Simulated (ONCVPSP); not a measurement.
# Building the ONCV potential for Pd (LDA (Perdew-Zunger), fully relativistic).

- Element: Pd (Z = 46)
- Generator: ONCVPSP 4.0.1
- Type: optimised norm-conserving Vanderbilt (ONCV)
- Functional: LDA (Perdew-Zunger)
- Relativity: fully relativistic
- Frozen core: [Ar] 3d10
- Valence charge: 18
- Reference configuration: 4s2 4p6 4d10
- Partial waves: 4s: rc 1.35 bohr, ncon 3, nbas 6, qcut 7.4 1/bohr, 3 projectors, debl 3.6 Ha; 4p: rc 1.30 bohr, ncon 4, nbas 7, qcut 8.9 1/bohr, 2 projectors, debl 2.9 Ha; 4d: rc 1.60 bohr, ncon 3, nbas 8, qcut 10.5 1/bohr, 3 projectors, debl 3.5 Ha
- Local potential: polynomial inside 1.30 bohr (lpopt 5, dvloc0 0 Ha)
- Core correction: none

Open shells are filled in proportion to 2j + 1.

All-electron outer shells of the reference configuration (LDA (Perdew-Zunger), scalar-relativistic, ld1.x):

```json
{"shell": "4s", "level (eV)": "-85.44", "outermost node (bohr)": "0.45", "outermost maximum (bohr)": "0.85"}
{"shell": "4p", "level (eV)": "-51.36", "outermost node (bohr)": "0.46", "outermost maximum (bohr)": "0.91"}
{"shell": "4d", "level (eV)": "-4.31", "outermost node (bohr)": "0.45", "outermost maximum (bohr)": "1.10"}
```

Question: Estimate the cutoffs (Ha) at which the residual kinetic energy of the hardest occupied pseudo-wave falls to 1 and 0.1 mHa per electron.

Answer: 32 Ha and 39 Ha.

Question: Does the potential have ghost states?

Answer: No bound ghost flagged; GHOST(+) flags only above 600 eV.

Its largest configuration-test error is +4.1 meV (4s2 4p6 4d8). 1 of 4 tests not solved or not reliable.

Time and hardware: the ONCVPSP run behind this took 7.2 s (wall time) on one thread (processor not recorded).
